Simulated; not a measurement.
Values are calculated unless marked as measured or tabulated.
Species: Bh XCI. Configuration: [Ne] 3s2 3p5.

Code: a radial shooting solver on a logarithmic mesh with Libxc functionals. Model: Dirac Kohn-Sham, PBE, spin-unpolarised, spherical densities, finite nucleus; open shells fill j = l - 1/2 first; Fermi nuclear charge, rms radius 5.97 fm (estimated from 0.836 A^(1/3) + 0.57 fm).

Energy parts (eV):
| part | energy |
|---|---|
| total | -826777.11 |
| kinetic | 1217069.02 |
| electron-nucleus | -2099521.83 |
| Hartree | 63920.29 |
| exchange-correlation | -8244.58 |

Orbitals (lengths in bohr, moments of r in powers of bohr; r(max) is where P^2 peaks):
orbital,occ.,eigenvalue (eV),r(max),<r^2>
1s1/2,2,-178337.5,0.005945,0.0001651
2s1/2,2,-42445.33,0.03766,0.002330
2p1/2,2,-41600.85,0.02528,0.001529
2p3/2,4,-33078.86,0.03628,0.002633
3s1/2,2,-16678.68,0.1047,0.01398
3p1/2,2,-16353.83,0.09530,0.01214
3p3/2,3,-14037.94,0.1147,0.01681
3d3/2,0,-13634.93,0.08582,0.01198
3d5/2,0,-13185.79,0.09065,0.01314
4s1/2,0,-8710.865,0.2127,0.05017

The highest occupied level is 3p3/2 at -14037.9 eV. The density falls to 0.001 e/bohr^3 at r = 0.39 bohr. Summed over all electrons, <r^2> = 0.1212 bohr^2, which gives a Langevin (diamagnetic) susceptibility term of -0.096 x 10^-6 cm^3/mol. For comparison, the ionisation energy in NIST's Atomic Spectra Database is 14100 eV (theoretical). In exact Kohn-Sham theory the highest level is minus the ionisation energy, but local and semilocal functionals leave it too shallow, through self-interaction and a potential that decays too fast; potentials with the right tail come closer.

Beside tabulated values, note that spin-unpolarised runs miss the spin-polarisation part of the exchange energy of open shells.

The run behind this took 0.07 s on one thread (processor not recorded).
